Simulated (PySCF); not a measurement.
PySCF input for CH4Cl2Ge, SMILES [CH3][GeH]([Cl])[Cl], ωB97X/def2-TZVP. Coordinates come from a r2SCAN-D4/def2-SVP optimisation.

```python
import numpy as np
from pyscf import gto, scf, dft, lo
from pyscf.data import radii
from pyscf.prop.polarizability import rks as pol

mol = gto.M(
    atom='''
    Ge   -0.37214130   -0.28622873    0.00000000
    C     0.55212129   -1.98132880    0.00000001
    Cl    0.24417707    0.83188560    1.74541776
    Cl    0.24417707    0.83188559   -1.74541777
    H    -1.90234804   -0.32817747   -0.00000000
    H     0.27995527   -2.55423673    0.89866887
    H     0.27995526   -2.55423674   -0.89866886
    H     1.63621106   -1.80016700    0.00000000
    ''',
    basis='def2-TZVP',
    charge=0,
    spin=0,
    symmetry=True,
    max_memory=1600,
    verbose=4,
)
mf = dft.RKS(mol, xc='wb97x').density_fit(auxbasis='def2-universal-jkfit')
mf.grids.level = 3
mf.conv_tol = 1e-10
mf.max_cycle = 100
mf.kernel()
mf.analyze()

# [left out here: the lines that compute and print the populations, bond orders and multipoles]
```

It prints:

```
[...]
MO #91 (A" #35), energy= 1.26889951801173 occ= 0
MO #92 (A' #57), energy= 1.29539806968369 occ= 0
MO #93 (A" #36), energy= 1.3547761736825 occ= 0
MO #94 (A' #58), energy= 1.37539010782237 occ= 0
MO #95 (A' #59), energy= 1.41554127226058 occ= 0
MO #96 (A" #37), energy= 1.41950073319872 occ= 0
MO #97 (A' #60), energy= 1.52300602432173 occ= 0
MO #98 (A' #61), energy= 1.58641439794304 occ= 0
MO #99 (A" #38), energy= 1.60618231597855 occ= 0
MO #100 (A' #62), energy= 1.65477937089349 occ= 0
MO #101 (A" #39), energy= 1.66647860828496 occ= 0
MO #102 (A' #63), energy= 1.80028420744873 occ= 0
MO #103 (A" #40), energy= 1.8464241897817 occ= 0
MO #104 (A' #64), energy= 1.874086522317 occ= 0
MO #105 (A" #41), energy= 1.87843008137441 occ= 0
MO #106 (A" #42), energy= 1.8924163194087 occ= 0
MO #107 (A' #65), energy= 1.9165927886903 occ= 0
MO #108 (A' #66), energy= 1.93289300866403 occ= 0
MO #109 (A" #43), energy= 1.94964935882513 occ= 0
MO #110 (A" #44), energy= 1.97954310446366 occ= 0
MO #111 (A' #67), energy= 2.00840849949254 occ= 0
MO #112 (A' #68), energy= 2.02000593001355 occ= 0
MO #113 (A' #69), energy= 2.02458403622359 occ= 0
MO #114 (A" #45), energy= 2.04423319547617 occ= 0
MO #115 (A" #46), energy= 2.055592132648 occ= 0
MO #116 (A' #70), energy= 2.09265798157494 occ= 0
MO #117 (A' #71), energy= 2.11790104207499 occ= 0
MO #118 (A" #47), energy= 2.19735384559973 occ= 0
MO #119 (A' #72), energy= 2.19767172328292 occ= 0
MO #120 (A" #48), energy= 2.19815557555133 occ= 0
MO #121 (A' #73), energy= 2.2014926493537 occ= 0
MO #122 (A" #49), energy= 2.21461473640831 occ= 0
MO #123 (A' #74), energy= 2.22699845391027 occ= 0
MO #124 (A" #50), energy= 2.22957965193884 occ= 0
MO #125 (A' #75), energy= 2.25503969353046 occ= 0
MO #126 (A' #76), energy= 2.27612727355687 occ= 0
MO #127 (A" #51), energy= 2.29689569038024 occ= 0
MO #128 (A' #77), energy= 2.31735727604043 occ= 0
MO #129 (A' #78), energy= 2.32502577957962 occ= 0
MO #130 (A" #52), energy= 2.34927587741891 occ= 0
MO #131 (A' #79), energy= 2.35010475905139 occ= 0
MO #132 (A' #80), energy= 2.35924629699106 occ= 0
MO #133 (A" #53), energy= 2.3712457737373 occ= 0
MO #134 (A" #54), energy= 2.40550547204442 occ= 0
MO #135 (A' #81), energy= 2.40668036178994 occ= 0
MO #136 (A" #55), energy= 2.43474810314055 occ= 0
MO #137 (A' #82), energy= 2.45969243096133 occ= 0
MO #138 (A' #83), energy= 2.48930932356653 occ= 0
MO #139 (A" #56), energy= 2.49297708848 occ= 0
MO #140 (A" #57), energy= 2.61080300586914 occ= 0
MO #141 (A' #84), energy= 2.61911130369345 occ= 0
MO #142 (A' #85), energy= 2.64633287022011 occ= 0
MO #143 (A' #86), energy= 2.66221515825586 occ= 0
MO #144 (A" #58), energy= 2.70379526994248 occ= 0
MO #145 (A" #59), energy= 2.85605171305046 occ= 0
MO #146 (A' #87), energy= 2.87325813309193 occ= 0
MO #147 (A' #88), energy= 2.88317695887326 occ= 0
MO #148 (A' #89), energy= 2.91327006971243 occ= 0
MO #149 (A" #60), energy= 2.91587655932572 occ= 0
MO #150 (A' #90), energy= 3.00805682298578 occ= 0
MO #151 (A" #61), energy= 3.06414043443629 occ= 0
MO #152 (A' #91), energy= 3.11659888345191 occ= 0
MO #153 (A" #62), energy= 3.19599314599197 occ= 0
MO #154 (A' #92), energy= 3.20561880646216 occ= 0
MO #155 (A' #93), energy= 3.39532546056994 occ= 0
MO #156 (A" #63), energy= 3.41504468504234 occ= 0
MO #157 (A" #64), energy= 3.41865685665084 occ= 0
MO #158 (A' #94), energy= 3.42550876605389 occ= 0
MO #159 (A' #95), energy= 3.65092993496414 occ= 0
MO #160 (A" #65), energy= 3.6664089449483 occ= 0
MO #161 (A' #96), energy= 3.68679299518889 occ= 0
MO #162 (A" #66), energy= 4.28693911216325 occ= 0
MO #163 (A' #97), energy= 4.29438178871525 occ= 0
MO #164 (A' #98), energy= 4.4676858039696 occ= 0
MO #165 (A' #99), energy= 4.53764828847839 occ= 0
MO #166 (A" #67), energy= 4.79757041897187 occ= 0
MO #167 (A' #100), energy= 4.97351737779468 occ= 0
MO #168 (A' #101), energy= 6.05255288255893 occ= 0
MO #169 (A' #102), energy= 10.8198020621283 occ= 0
MO #170 (A" #68), energy= 10.8271745230033 occ= 0
MO #171 (A" #69), energy= 10.8295486167101 occ= 0
MO #172 (A' #103), energy= 10.8391363826951 occ= 0
MO #173 (A' #104), energy= 11.0967340652351 occ= 0
MO #174 (A" #70), energy= 11.1169274801849 occ= 0
MO #175 (A' #105), energy= 22.1674874903694 occ= 0
MO #176 (A" #71), energy= 25.1023854627898 occ= 0
MO #177 (A' #106), energy= 25.1531690449002 occ= 0
 ** Mulliken pop on meta-lowdin orthogonal AOs  **
 ** Mulliken pop  **
pop of  0 Ge 1s           1.99998
pop of  0 Ge 2s           1.99968
pop of  0 Ge 3s           1.99900
pop of  0 Ge 4s           1.09023
pop of  0 Ge 5s           0.00564
pop of  0 Ge 6s           0.00112
pop of  0 Ge 2px          1.99995
pop of  0 Ge 2py          1.99995
pop of  0 Ge 2pz          1.99995
pop of  0 Ge 3px          1.99982
pop of  0 Ge 3py          1.99979
pop of  0 Ge 3pz          1.99977
pop of  0 Ge 4px          0.81375
pop of  0 Ge 4py          0.64249
pop of  0 Ge 4pz          0.53771
pop of  0 Ge 5px          0.01034
pop of  0 Ge 5py          0.01132
pop of  0 Ge 5pz          0.01396
pop of  0 Ge 6px          0.00025
pop of  0 Ge 6py          0.00023
pop of  0 Ge 6pz          0.00039
pop of  0 Ge 3dxy         1.99926
pop of  0 Ge 3dyz         1.99934
pop of  0 Ge 3dz^2        1.99927
pop of  0 Ge 3dxz         1.99944
pop of  0 Ge 3dx2-y2      1.99917
pop of  0 Ge 4dxy         0.00351
pop of  0 Ge 4dyz         0.00490
pop of  0 Ge 4dz^2        0.00644
pop of  0 Ge 4dxz         0.00403
pop of  0 Ge 4dx2-y2      0.00535
pop of  0 Ge 5dxy         0.00150
pop of  0 Ge 5dyz         0.00142
pop of  0 Ge 5dz^2        0.00254
pop of  0 Ge 5dxz         0.00231
pop of  0 Ge 5dx2-y2      0.00145
pop of  0 Ge 6dxy         0.00022
pop of  0 Ge 6dyz         0.00113
pop of  0 Ge 6dz^2        0.00052
pop of  0 Ge 6dxz         0.00017
pop of  0 Ge 6dx2-y2      0.00055
pop of  0 Ge 4f-3         0.00027
pop of  0 Ge 4f-2         0.00059
pop of  0 Ge 4f-1         0.00157
pop of  0 Ge 4f+0         0.00121
pop of  0 Ge 4f+1         0.00065
pop of  0 Ge 4f+2         0.00088
pop of  0 Ge 4f+3         0.00083
pop of  1 C 1s            1.99991
pop of  1 C 2s            1.07036
pop of  1 C 3s            0.00164
pop of  1 C 4s            0.00217
pop of  1 C 5s            0.00014
pop of  1 C 2px           1.15947
pop of  1 C 2py           1.16144
pop of  1 C 2pz           1.14385
pop of  1 C 3px           0.00182
pop of  1 C 3py           0.00201
pop of  1 C 3pz           0.00206
pop of  1 C 4px           0.00043
pop of  1 C 4py           0.00061
pop of  1 C 4pz           0.00041
pop of  1 C 3dxy          0.00124
pop of  1 C 3dyz          0.00074
pop of  1 C 3dz^2         0.00151
pop of  1 C 3dxz          0.00091
pop of  1 C 3dx2-y2       0.00061
pop of  1 C 4dxy          0.00014
pop of  1 C 4dyz          0.00045
pop of  1 C 4dz^2         0.00010
pop of  1 C 4dxz          0.00003
pop of  1 C 4dx2-y2       0.00039
pop of  1 C 4f-3          0.00006
pop of  1 C 4f-2          0.00001
pop of  1 C 4f-1          0.00097
pop of  1 C 4f+0          0.00001
pop of  1 C 4f+1          0.00034
pop of  1 C 4f+2          0.00002
pop of  1 C 4f+3          0.00060
pop of  2 Cl 1s           1.99999
pop of  2 Cl 2s           1.99974
pop of  2 Cl 3s           1.87042
pop of  2 Cl 4s           0.00115
pop of  2 Cl 5s           0.00017
pop of  2 Cl 2px          1.99993
pop of  2 Cl 2py          1.99993
pop of  2 Cl 2pz          1.99992
pop of  2 Cl 3px          1.91720
pop of  2 Cl 3py          1.84043
pop of  2 Cl 3pz          1.66754
pop of  2 Cl 4px          0.00164
pop of  2 Cl 4py          0.00143
pop of  2 Cl 4pz          0.00170
pop of  2 Cl 5px          0.00012
pop of  2 Cl 5py          0.00016
pop of  2 Cl 5pz          0.00026
pop of  2 Cl 6px          0.00012
pop of  2 Cl 6py          0.00010
pop of  2 Cl 6pz          0.00011
pop of  2 Cl 3dxy         0.00157
pop of  2 Cl 3dyz         0.00597
pop of  2 Cl 3dz^2        0.00443
pop of  2 Cl 3dxz         0.00305
pop of  2 Cl 3dx2-y2      0.00127
pop of  2 Cl 4dxy         0.00012
pop of  2 Cl 4dyz         0.00028
pop of  2 Cl 4dz^2        0.00027
pop of  2 Cl 4dxz         0.00023
pop of  2 Cl 4dx2-y2      0.00010
pop of  2 Cl 4f-3         0.00003
pop of  2 Cl 4f-2         0.00022
pop of  2 Cl 4f-1         0.00037
pop of  2 Cl 4f+0         0.00019
pop of  2 Cl 4f+1         0.00017
pop of  2 Cl 4f+2         0.00017
pop of  2 Cl 4f+3         0.00004
pop of  3 Cl 1s           1.99999
pop of  3 Cl 2s           1.99974
pop of  3 Cl 3s           1.87042
pop of  3 Cl 4s           0.00115
pop of  3 Cl 5s           0.00017
pop of  3 Cl 2px          1.99993
pop of  3 Cl 2py          1.99993
pop of  3 Cl 2pz          1.99992
pop of  3 Cl 3px          1.91720
pop of  3 Cl 3py          1.84043
pop of  3 Cl 3pz          1.66754
pop of  3 Cl 4px          0.00164
pop of  3 Cl 4py          0.00143
pop of  3 Cl 4pz          0.00170
pop of  3 Cl 5px          0.00012
pop of  3 Cl 5py          0.00016
pop of  3 Cl 5pz          0.00026
pop of  3 Cl 6px          0.00012
pop of  3 Cl 6py          0.00010
pop of  3 Cl 6pz          0.00011
pop of  3 Cl 3dxy         0.00157
pop of  3 Cl 3dyz         0.00597
pop of  3 Cl 3dz^2        0.00443
pop of  3 Cl 3dxz         0.00305
pop of  3 Cl 3dx2-y2      0.00127
pop of  3 Cl 4dxy         0.00012
pop of  3 Cl 4dyz         0.00028
pop of  3 Cl 4dz^2        0.00027
pop of  3 Cl 4dxz         0.00023
pop of  3 Cl 4dx2-y2      0.00010
pop of  3 Cl 4f-3         0.00003
pop of  3 Cl 4f-2         0.00022
pop of  3 Cl 4f-1         0.00037
pop of  3 Cl 4f+0         0.00019
pop of  3 Cl 4f+1         0.00017
pop of  3 Cl 4f+2         0.00017
pop of  3 Cl 4f+3         0.00004
pop of  4 H 1s            1.05280
pop of  4 H 2s            0.00483
pop of  4 H 3s            0.00066
pop of  4 H 2px           0.00320
pop of  4 H 2py           0.00007
pop of  4 H 2pz           0.00011
pop of  5 H 1s            0.85372
pop of  5 H 2s            0.00404
pop of  5 H 3s            0.00228
pop of  5 H 2px           0.00005
pop of  5 H 2py           0.00032
pop of  5 H 2pz           0.00051
pop of  6 H 1s            0.85372
pop of  6 H 2s            0.00404
pop of  6 H 3s            0.00228
pop of  6 H 2px           0.00005
pop of  6 H 2py           0.00032
pop of  6 H 2pz           0.00051
pop of  7 H 1s            0.84934
pop of  7 H 2s            0.00455
pop of  7 H 3s            0.00243
pop of  7 H 2px           0.00078
pop of  7 H 2py           0.00005
pop of  7 H 2pz           0.00001
 [note: PySCF takes these on meta-Lowdin orbitals]
 ** Mulliken atomic charges  **
charge of    0Ge =      0.83619
charge of    1C =     -0.55445
charge of    2Cl =     -0.32054
charge of    3Cl =     -0.32054
charge of    4H =     -0.06166
charge of    5H =      0.13908
charge of    6H =      0.13908
charge of    7H =      0.14285
Dipole moment(X, Y, Z, Debye): -0.64633, -2.74898, -0.00000
Mulliken charges [ 0.5347 -0.4609 -0.2929 -0.2929  0.0486  0.1518  0.1518  0.1599] spin [0. 0. 0. 0. 0. 0. 0. 0.]
lowdin charges [-0.0387 -0.4985  0.0921  0.0921 -0.048   0.1325  0.1325  0.1361] spin [0. 0. 0. 0. 0. 0. 0. 0.]
meta_lowdin charges [ 0.8362 -0.5545 -0.3205 -0.3205 -0.0617  0.1391  0.1391  0.1428] spin [0. 0. 0. 0. 0. 0. 0. 0.]
IAO charges [ 0.9361 -0.6916 -0.3299 -0.3299 -0.092   0.1676  0.1676  0.1721] spin [0. 0. 0. 0. 0. 0. 0. 0.]
bond order Ge1-C2: Mayer 0.944, Wiberg (Lowdin) 1.225
bond order Ge1-Cl3: Mayer 1.048, Wiberg (Lowdin) 1.651
bond order Ge1-Cl4: Mayer 1.048, Wiberg (Lowdin) 1.651
bond order Ge1-H5: Mayer 0.928, Wiberg (Lowdin) 0.929
bond order C2-H6: Mayer 0.946, Wiberg (Lowdin) 0.908
bond order C2-H7: Mayer 0.946, Wiberg (Lowdin) 0.908
bond order C2-H8: Mayer 0.948, Wiberg (Lowdin) 0.905
dipole / D [-0.6463 -2.749  -0.    ] traceless quadrupole (Buckingham) / D A [[ 2.1683 -0.4183 -0.    ]
 [-0.4183  3.1198  0.    ]
 [-0.      0.     -5.2881]]
ESP charges [ 0.4196 -0.619  -0.1946 -0.1946 -0.0065  0.1979  0.1979  0.1993]
Isotropic polarizability 63.5969768417
Polarizability anisotropy 14.1119763058
```

The calculation finished and met its thresholds.
